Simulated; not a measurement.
`CO[SiH](Cl)[GeH3]` + trimethylsilane → `CO[SiH2][GeH3]` + chlorotrimethylsilane  (redistribution)

Calculated with an electronic-structure code (gas phase, PBE0-D4/def2-TZVP geometries, no zero-point term in ΔE). CBS: MP2 limit from def2 TZ/QZ plus the TZ coupled-cluster correction, frozen cores. Functionals use def2-TZVPP. B3LYP here is the variant with VWN-RPA as its local correlation; programs differ in this. For Ge outer-core shells are correlated without core-valence functions, which leaves a few kJ/mol of doubt a bond. Scalar relativity is left out up to krypton. Each species was taken in one conformer, which may not be the lowest.

Is it downhill or uphill in electronic energy at CCSD(T)/CBS, and by how much? (Best estimate.)

The calculation gave: Downhill: ΔE = -13.2 kJ/mol.

What do these levels give: revPBE-D4, B3LYP-D4, B2PLYP, PBE, revPBE, MP2/CBS(def2)? (Estimate.)

The calculation gave: revPBE-D4 -13.3, B3LYP-D4 -13.4, B2PLYP -12.3, PBE -11.3, revPBE -10.2, MP2/CBS(def2) -14.0 kJ/mol.

Largest T1 diagnostic among the species: 0.012.

Leaving LDA and LC-ωPBE aside and taking each functional with its dispersion term where it has one, the values, not all of them listed here, spread over 1.8 kJ/mol, from ωB97M-V to B2PLYP.

Wall times of runs on species here (12 to 14 atoms): revPBE-D4/def2-TZVPP single point (4 runs), 2.3 to 6.5 s each on 2 to 4 threads; PBE0-D4/def2-TZVP vibrational analysis (3 runs), 2.8 to 4.7 min each on 4 threads. The processor was Arm Neoverse V1 (where recorded). Some hosts were shared with other jobs. The program was a development build.
